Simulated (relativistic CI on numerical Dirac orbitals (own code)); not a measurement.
## Forbidden transitions in Es⁷⁶⁺

Computed by Dirac-Coulomb-Breit CI, separate exchange-only KLI orbitals for each configuration, model QED (radiative potential, 1s self-energy scaled to tabulated hydrogen-like ionisation energies), unscaled Slater integrals (own radial code, finite nucleus).

CI space (outside the closed core [Ne]): 3s2.3p6.3d5, 3s2.3p5.3d6, 3s2.3p4.3d7, 3s.3p6.3d6, 3p6.3d7, 3s.3p5.3d7, 3s2.3p6.3d4.4s, 3s2.3p6.3d4.4p, 3s2.3p4.3d6.4s, 3s2.3p5.3d5.4s, 3s2.3p6.3d4.4f, 3s2.3p6.3d3.4s2, 3s.3p6.3d5.4s. Levels of other configurations are missing.

| λ vac (Å) | Lower | Upper | Type | A (s⁻¹) | gf | Branching (%) |
| --- | --- | --- | --- | --- | --- | --- |
| 40.890 | 3s2.3p6.3d5 4G_7/2 [4] | 3s2.3p6.3d5 4F_5/2 [22] | M1 | 7.21e+07 | 1.08e-04 | 24.5 |
| 41.020 | 3s2.3p6.3d5 6S_5/2 [2] | 3s2.3p6.3d5 4P_3/2 [17] | M1 | 9.81e+07 | 9.90e-05 | 23.4 |
| 42.081 | 3s2.3p6.3d5 2H_11/2 [3] | 3s2.3p6.3d5 2H_9/2 [19] | M1 | 4.97e+07 | 1.32e-04 | 19.6 |
| 42.949 | 3s2.3p6.3d5 6S_5/2 [2] | 3s2.3p6.3d5 4D_7/2 [13] | M1 | 6.88e+07 | 1.52e-04 | 25.0 |
| 43.073 | 3s2.3p6.3d5 4G_7/2 [4] | 3s2.3p6.3d5 2F_5/2 [18] | M1 | 8.74e+07 | 1.46e-04 | 35.6 |
| 43.616 | 3s2.3p6.3d5 2G_9/2 [6] | 3s2.3p6.3d5 2H_9/2 [19] | M1 | 1.46e+08 | 4.17e-04 | 57.6 |
| 43.821 | 3s2.3p6.3d5 4D_3/2 [5] | 3s2.3p6.3d5 4P_3/2 [17] | M1 | 2.10e+08 | 2.42e-04 | 50.1 |
| 43.954 | 3s2.3p6.3d5 4D_3/2 [5] | 3s2.3p6.3d5 4D_1/2 [16] | M1 | 2.34e+08 | 1.35e-04 | 67.2 |
| 44.023 | 3s2.3p6.3d5 2D_5/2 [1] | 3s2.3p6.3d5 4D_3/2 [5] | M1 | 2.27e+08 | 2.64e-04 | 100.0 |
| 44.257 | 3s2.3p6.3d5 2F_7/2 [8] | 3s2.3p6.3d5 4F_5/2 [22] | M1 | 1.00e+08 | 1.76e-04 | 34.0 |
| 44.615 | 3s2.3p6.3d5 2H_11/2 [3] | 3s2.3p6.3d5 2I_13/2 [15] | M1 | 3.43e+07 | 1.43e-04 | 99.8 |
| 44.710 | 3s2.3p6.3d5 2D_5/2 [1] | 3s2.3p6.3d5 4G_7/2 [4] | M1 | 1.08e+08 | 2.59e-04 | 99.9 |
| 44.935 | 3s2.3p6.3d5 2H_11/2 [3] | 3s2.3p6.3d5 4G_9/2 [14] | M1 | 6.25e+07 | 1.89e-04 | 33.9 |
| 44.952 | 3s2.3p6.3d5 6S_5/2 [2] | 3s2.3p6.3d5 6S_5/2 [11] | M1 | 4.21e+08 | 7.65e-04 | 89.9 |
| 44.956 | 3s2.3p6.3d5 4G_7/2 [4] | 3s2.3p6.3d5 4G_9/2 [14] | M1 | 9.93e+07 | 3.01e-04 | 53.9 |
| 45.301 | 3s2.3p6.3d5 4G_7/2 [4] | 3s2.3p6.3d5 4D_7/2 [13] | M1 | 9.80e+07 | 2.41e-04 | 35.7 |
| 45.537 | 3s2.3p6.3d5 2H_11/2 [3] | 3s2.3p6.3d5 4G_11/2 [12] | M1 | 1.58e+08 | 5.90e-04 | 85.8 |
| 45.819 | 3s2.3p6.3d5 2D_5/2 [7] | 3s2.3p6.3d5 2F_5/2 [18] | M1 | 8.70e+07 | 1.64e-04 | 35.4 |
| 47.061 | 3s2.3p6.3d5 2G_9/2 [6] | 3s2.3p6.3d5 4D_7/2 [13] | M1 | 6.13e+07 | 1.63e-04 | 22.3 |
| 47.265 | 3s2.3p6.3d5 2D_5/2 [1] | 3s2.3p6.3d5 6S_5/2 [2] | M1 | 2.62e+08 | 5.27e-04 | 100.0 |

Terms are leading LS components. Brackets give the number of a level in order of energy, since labels repeat. The list gives strong lines, with weight on those to low levels, among the lowest 200 of 2800 levels, so that lines to higher ones, which can be the strongest, are missing. Levels whose partners in the same complex of configurations lie outside the list can be far off, and so can their lines. Rates are taken at the computed energies, electric ones in the length gauge.

At this charge energies of transitions that change n are usually good to better than 1 %, and those within a shell (Δn = 0) to a few per cent.

LS names give the leading component of a level, which can be under half, so a name can repeat, a term be missing and a line seem to break the LS rules.

The run behind this took 1.6 s of wall time on one thread (processor not recorded).
